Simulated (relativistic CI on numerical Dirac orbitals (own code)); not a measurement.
**Electric-dipole transitions in Fl XLV**

Computed by Dirac-Coulomb-Breit CI, orbitals from a KLI potential per configuration, QED by a radiative potential, unscaled Slater integrals (own radial code, finite nucleus).

Configurations in the expansion (outside the closed core [Kr] 4d10 4f14): 5s2 5p6 5d2, 5s2 5p6 5d 5f, 5s2 5p5 5d3, 5s2 5p6 5d 5g, 5s2 5p6 5d 6s, 5s2 5p5 5d2 5f, 5s 5p6 5d3, 5s2 5p6 5f 6s, 5s2 5p5 5d2 5g, 5s2 5p6 5d 6p, 5s 5p6 5d2 5f, 5s2 5p6 5f 5g, 5s2 5p6 5f2, 5s2 5p5 5f3, 5s2 5p6 6s2, 5s2 5p5 5f 6s2. Double excitations out of closed p, d and f shells are left out; levels of such configurations are missing from the list, as are those of other unlisted configurations, and high levels can miss mixing partners. These lack a partner that the ground configuration has and come out too high: 5s2 5p5 5d2 5g, 5s 5p6 5d2 5f.

```csv
λ vac (Å),Lower,Upper,A (s⁻¹),gf,Branching (%)
25.415,5s2 5p6 5d2 3F_2 [1],5s2 5p5 5d3 3D°_1 [177],1.40e+13,4.08e+00,70.6
26.214,5s2 5p6 5d2 3F_2 [1],5s2 5p5 5d3 3F°_2 [156],9.08e+12,4.68e+00,99.9
43.059,5s2 5p6 5d2 3F_2 [1],5s2 5p6 5d 5f 3G°_3 [69],4.67e+12,9.08e+00,92.9
43.559,5s2 5p6 5d2 3F_2 [1],5s2 5p5 5d3 3F°_3 [64],1.60e+12,3.19e+00,69.9
44.034,5s2 5p6 5d2 3F_3 [3],5s2 5p6 5d 5f 3G°_4 [88],3.51e+12,9.17e+00,68.0
44.066,5s2 5p6 5d2 3F_3 [3],5s2 5p5 5d3 3D°_3 [87],1.18e+12,2.40e+00,46.0
44.293,5s2 5p6 5d2 3P_2 [4],5s2 5p6 5d 5f 3D°_2 [90],3.02e+12,4.45e+00,62.7
44.350,5s2 5p6 5d2 1G_4 [6],5s2 5p6 5d 5f 1H°_5 [92],4.61e+12,1.49e+01,98.4
44.507,5s2 5p5 5d3 3F°_3 [13],5s2 5p5 5d2 5f 3G_4 [138],3.74e+12,9.99e+00,96.3
44.507,5s2 5p6 5d2 3P_2 [4],5s2 5p6 5d 5f 3D°_3 [89],1.39e+12,2.89e+00,55.1
44.608,5s2 5p6 5d2 3P_2 [4],5s2 5p5 5d3 3D°_3 [87],1.31e+12,2.75e+00,51.4
44.700,5s2 5p5 5d3 3F°_3 [13],5s2 5p5 5d2 5f 3F_3 [136],2.50e+12,5.24e+00,71.0
44.817,5s2 5p6 5d2 1G_4 [6],5s2 5p6 5d 5f 3G°_4 [88],1.64e+12,4.44e+00,31.7
44.819,5s2 5p5 5d3 3D°_2 [10],5s2 5p5 5d2 5f 3F_3 [125],2.14e+12,4.51e+00,77.5
45.368,5s2 5p6 5d2 3F_2 [1],5s2 5p6 5d 5f 3F°_2 [55],2.59e+12,4.00e+00,99.5
49.413,5s2 5p6 5d2 3F_4 [7],5s2 5p6 5d 5f 3G°_5 [97],3.16e+12,1.27e+01,95.0
49.489,5s2 5p6 5d2 1D_2 [8],5s2 5p6 5d 5f 1F°_3 [100],3.38e+12,8.68e+00,92.3
49.579,5s2 5p6 5d2 3F_4 [7],5s2 5p5 5d3 3F°_4 [96],3.62e+12,1.20e+01,99.3
49.727,5s2 5p6 5d2 1D_2 [8],5s2 5p5 5d3 1P°_1 [99],3.22e+12,3.58e+00,96.1
49.847,5s2 5p6 5d2 1D_2 [8],5s2 5p6 5d 5f 1D°_2 [98],2.92e+12,5.45e+00,98.5
50.002,5s2 5p6 5d2 1G_4 [6],5s2 5p5 5d3 1F°_3 [76],1.96e+12,5.14e+00,63.4
50.197,5s2 5p6 5d2 3F_4 [7],5s2 5p5 5d3 3D°_3 [95],2.63e+12,6.95e+00,95.3
50.333,5s2 5p6 5d2 3F_3 [3],5s2 5p5 5d3 3D°_2 [72],1.68e+12,3.20e+00,63.9
50.712,5s2 5p6 5d2 3P_2 [4],5s2 5p6 5d 5f 3F°_3 [73],1.02e+12,2.75e+00,37.3
50.821,5s2 5p6 5d2 1G_4 [6],5s2 5p5 5d3 1G°_4 [74],2.10e+12,7.31e+00,75.3
51.063,5s2 5p6 5d2 3F_2 [1],5s2 5p5 5d3 3D°_1 [34],1.85e+12,2.17e+00,83.4
51.543,5s2 5p6 5d2 3F_3 [3],5s2 5p6 5d 5f 1G°_4 [66],8.22e+11,2.95e+00,81.2
51.689,5s2 5p6 5d2 1G_4 [6],5s2 5p6 5d 5f 3H°_5 [71],9.69e+11,4.27e+00,99.8
52.072,5s2 5p6 5d2 3F_2 [1],5s2 5p5 5d3 3F°_2 [33],1.15e+12,2.34e+00,98.7
53.077,5s2 5p6 5d2 3F_2 [1],5s2 5p5 5d3 3G°_3 [31],6.52e+11,1.93e+00,96.9
```

Terms are leading LS components. Brackets give the number of a level in order of energy, since labels repeat. The list gives strong lines, with weight on those to low levels, without lines whose two gauges differ by over a factor of 2.5, among the lowest 200 of 1665 levels, so that lines to higher ones, which can be the strongest, are missing. Levels whose partners in the same complex of configurations lie outside the list can be far off, and so can their lines. Rates are taken at the computed energies, electric ones in the length gauge.

At this charge energies of transitions that change n are usually good to better than 1 %, and those within a shell (Δn = 0) to a few per cent.

(1) From the table, what is the radiative lifetime of 5s2 5p6 5d 5f 3G°_4?

Results:

(1) The listed rates from this level add up to about 5.14e+12 s⁻¹, 100 % of its decay; with all channels τ = 1.94e-13 s.

LS names give the leading component of a level, which can be under half, so a name can repeat, a term be missing and a line seem to break the LS rules.

The calculation behind this took 2.9 s on one thread of Arm Neoverse N1. The host was shared, so the time is rough.
